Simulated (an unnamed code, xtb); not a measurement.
Isomers of C4H5Cl3 in order of energy

8 gas-phase structures of C4H5Cl3, from a drawn sample of its isomers (lower ones may exist). Each was relaxed with GFN2-xTB; where two conformers were screened, the lower at r2SCAN-D4/def2-SVP is listed:

A. `C=CCC(Cl)(Cl)Cl`, a singlet
B. `ClC/C=C/C(Cl)Cl`, a singlet
C. `ClC/C=C(/Cl)CCl`, a singlet
D. `ClC(Cl)C1(Cl)CC1`, a singlet
E. `C/C=C\C(Cl)(Cl)Cl`, a singlet
F. `ClC(Cl)(Cl)C1CC1`, a singlet
G. `C/C(=C\Cl)C(Cl)Cl`, a singlet
H. `C=C(C)C(Cl)(Cl)Cl`, a singlet

Task: Which do you expect lowest at r2SCAN-D4/def2-SVP, and how would the others follow?

Result: Calculated order at r2SCAN-D4/def2-SVP: G (0.0), C (3.6), B (5.5), D (7.5), H (8.1), A (9.4), F (9.7), E (10.6) kcal/mol. Less than 1 kcal/mol parts D and H; A and F; F and E, so the order within those pairs means little.

Energies above the lowest of each column, in kcal/mol; the last columns are at PBE-D3(BJ)/def2-SVP geometries and were run for some of them only (a dash: not run or not comparable):

```csv
structure,GFN2-xTB,HF/STO-3G,r2SCAN-D4/def2-SVP,PBE-D3(BJ)/def2-SVP,CCSD(T)/def2-SVP + ΔMP2/def2-TZVPP
G,0.0,2.0,0.0,0.0,0.0
C,1.0,0.0,3.6,3.4,1.5
B,5.9,2.3,5.5,6.1,3.1
D,1.2,2.9,7.5,8.4,–
H,3.7,12.7,8.1,7.8,7.7
A,7.1,14.0,9.4,–,–
F,0.7,8.0,9.7,–,–
E,4.8,13.9,10.6,–,–
```

CCSD(T)/def2-SVP + ΔMP2/def2-TZVPP puts G lowest of those it was run on; HF/STO-3G picks C. Some further structures that were screened fall inside this span and aren't listed. Flexible structures stand in one conformer each, not always the lowest. H keeps a small imaginary mode. Frequencies (GFN2-xTB) were run for B, C, G, H alone. ΔMP2 is the change of the MP2 energy from the smaller to the larger basis.

Over these structures GFN2-xTB departs from r2SCAN-D4/def2-SVP by 2.6 kcal/mol on average once a common shift is removed. The r2SCAN-D4/def2-SVP energy: about 1.8 s on a shared host (unnamed code, xtb 6.7.1).

Hardware used for the timed runs behind this: 4 threads of Arm Neoverse V2. The machines were shared, and the unnamed code was a development build.
